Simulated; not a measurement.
Two members of one family (Series BeX2), computed with an electronic-structure code in the gas phase. The two geometries come from different levels. Binding counts from free atoms in the multiplicity of their measured ground term, without zero-point energy. A dash marks a value that wasn't run or was left out as unsound. The structures are stationary points that may keep the symmetry of their start. Remarks come from the PBE and PBE0 runs and from stability tests at other levels; not every state was tested. HOMO above LUMO (over both spins in singlets and doublets, within one spin in higher multiplets; at PBE or PBE0), or a gap under 0.15 eV within one spin, warns that the state may not be the lowest or that an electron is smeared out.

First: BeH2 (singlet, charge 0, PBE-D4/def2-TZVP geometry).

Cartesian coordinates in Å:
```
Be 0.0000 0.0000 0.0000
H -1.0695 0.8098 0.0501
H 1.0695 -0.8098 -0.0501
```

```
              level  HOMO (eV)  LUMO (eV)  gap (eV)  vertical IE (eV)  vertical triplet (eV)  binding per atom (eV)
    PBE-D4/def2-SVP      -7.44      -1.62      5.82                 –                      –                   2.14
   PBE-D4/def2-TZVP      -7.45      -1.58      5.87             11.59                   5.45                   2.12
  BLYP-D4/def2-TZVP      -7.39      -1.50      5.90                 –                      –                   2.20
r2SCAN-D4/def2-TZVP      -7.76      -1.03      6.73             11.62                   5.55                   2.19
     B3LYP-D4/6-31G      -8.57      -0.75      7.83                 –                      –                   2.23
```

Second: Be(CN)2 (singlet, charge 0, B3LYP-D4/def2-TZVP geometry).

```xyz
5

Be    0.005    0.003   -0.006
C    -1.274    0.924   -0.471
N    -2.178    1.566   -0.794
C     1.278   -0.921    0.467
N     2.170   -1.573    0.804
```

Problem. Estimate the same table for the second.

Solution. 
| level | HOMO (eV) | LUMO (eV) | gap (eV) | vertical IE (eV) | vertical triplet (eV) | binding per atom (eV) |
| --- | --- | --- | --- | --- | --- | --- |
| PBE-D4/def2-SVP | -8.84 | -3.64 | 5.20 | – | – | 5.43 |
| PBE-D4/def2-TZVP | -9.06 | -3.74 | 5.32 | 12.23 | 5.17 | 5.39 |
| BLYP-D4/def2-TZVP | -8.99 | -3.63 | 5.35 | – | – | 5.27 |
| r2SCAN-D4/def2-TZVP | -9.48 | -3.47 | 6.01 | 12.43 | 5.21 | 5.08 |
| B3LYP-D4/6-31G | -10.18 | -2.84 | 7.34 | – | – | 4.81 |

Remarks: gap within one spin near zero at PBE or PBE0 (+1 doublet), gap within one spin near zero at PBE or PBE0 (triplet).

Time and hardware: 22 timed runs behind this (inputs of 3 to 5 atoms) took 0.25 to 20 s of wall time each (median 0.73 s), on 4 threads of Arm Neoverse V1 or Intel Xeon at 2.5 GHz. For example: PBE-D4/def2-SVP single point (2 runs, 3 to 5 atoms), 0.35 to 0.42 s each; B3LYP-D4/6-31G single point (2 runs, 3 to 5 atoms), 0.36 to 0.5 s each; BLYP-D4/def2-TZVP single point (2 runs, 3 to 5 atoms), 0.36 to 0.8 s each; PBE-D4/def2-TZVP relaxation (3 atoms), 1.1 s; r2SCAN-D4/def2-TZVP single point (6 runs, 3 to 5 atoms), 0.66 to 15 s each; B3LYP-D4/def2-TZVP relaxation (5 atoms), 2.3 s. The times give a sense of scale, and aren't a controlled comparison. The hosts were shared with other jobs. The program was a development build.
